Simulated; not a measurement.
Values are calculated unless marked as measured or tabulated.
All-electron atom: U in [Rn] 5f3 6d1 7s2. Code: a radial shooting solver on a logarithmic mesh with Libxc functionals. Model: Dirac Kohn-Sham, SOGGA, spin-unpolarised, spherical densities, point nucleus; open shells are shared between the two j in proportion to 2j + 1.

Normalised radial functions P(r) = r R(r) (large component), r in bohr:

r	7p1/2
0.0007646	0.0022
0.00107	0.0030
0.001497	0.0040
0.002095	0.0056
0.002932	0.0078
0.004102	0.0111
0.00574	0.0157
0.007969	0.0219
0.01115	0.0300
0.0156	0.0386
0.02184	0.0447
0.03056	0.0417
0.04276	0.0216
0.05983	-0.0171
0.08372	-0.0558
0.1172	-0.0528
0.1639	0.0151
0.2294	0.0844
0.321	0.0416
0.4492	-0.0899
0.6286	-0.1112
0.8797	0.0582
1.231	0.2052
1.709	0.1183
2.391	-0.1566
3.346	-0.4079
4.682	-0.4811
6.552	-0.3588
9.169	-0.1807
12.83	-0.0560
17.95	-0.0099

7p1/2 (empty): eigenvalue -1.518 eV, 5 radial nodes at r = 0.0523, 0.155, 0.359, 0.801, 2.00 bohr, <r> = 5.38 bohr, 90 % of the charge inside 8.10 bohr.

Timing: the run behind this took 0.3 s (wall time) on one thread (processor not recorded).
